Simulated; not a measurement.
U2+, 90 electrons, occupied as [Rn] 5f4 (the NIST ground configuration).

Calculated with a radial shooting solver on a logarithmic mesh with Libxc functionals: Dirac Kohn-Sham, BLYP, spin-unpolarised, spherical densities, point nucleus; open shells are shared between the two j in proportion to 2j + 1.

Energy parts (eV):
part                       energy
total                  -764191.64
kinetic                 937964.90
electron-nucleus      -1973252.57
Hartree                 284154.57
exchange-correlation    -13058.53

Orbitals (lengths in bohr, moments of r in powers of bohr; r(90%) holds 90 % of the orbital's charge):
orbital	occ.	eigenvalue (eV)	r(90%)
1s1/2	2	-115854.0	0.0253
2s1/2	2	-21643.02	0.0894
2p1/2	2	-20864.84	0.0775
2p3/2	4	-17033.99	0.0910
3s1/2	2	-5468.888	0.217
3p1/2	2	-5116.401	0.209
3p3/2	4	-4233.700	0.235
3d3/2	4	-3677.733	0.210
3d5/2	6	-3498.755	0.217
4s1/2	2	-1399.378	0.458
4p1/2	2	-1240.820	0.462
4p3/2	4	-1010.701	0.513
4d3/2	4	-758.8294	0.521
4d5/2	6	-716.5424	0.537
4f5/2	6	-385.5324	0.546
4f7/2	8	-374.5194	0.554
5s1/2	2	-317.3723	0.943
5p1/2	2	-255.9456	0.990
5p3/2	4	-201.5564	1.10
5d3/2	4	-112.0321	1.27
5d5/2	6	-104.0137	1.31
5f5/2	1.71429	-13.5500	2.54
5f7/2	2.28571	-12.7811	2.65
6s1/2	2	-57.7235	2.12
6p1/2	2	-40.3224	2.41
6p3/2	4	-31.7650	2.77
6d3/2	0	-13.3767	4.26
6d5/2	0	-12.7922	4.42
7s1/2	0	-14.3178	5.12
7p1/2	0	-10.6613	6.05
7p3/2	0	-9.4098	6.70

The highest occupied level is 5f7/2 at -12.781 eV. The configuration is held as typed, so some empty levels lie below it. Summed over all electrons, <r^2> = 58.81 bohr^2, which gives a Langevin (diamagnetic) susceptibility term of -46.6 x 10^-6 cm^3/mol. The density falls to 0.001 e/bohr^3 at r = 3.89 bohr.

Cost: the calculation behind this took 0.27 s on one thread (processor not recorded).
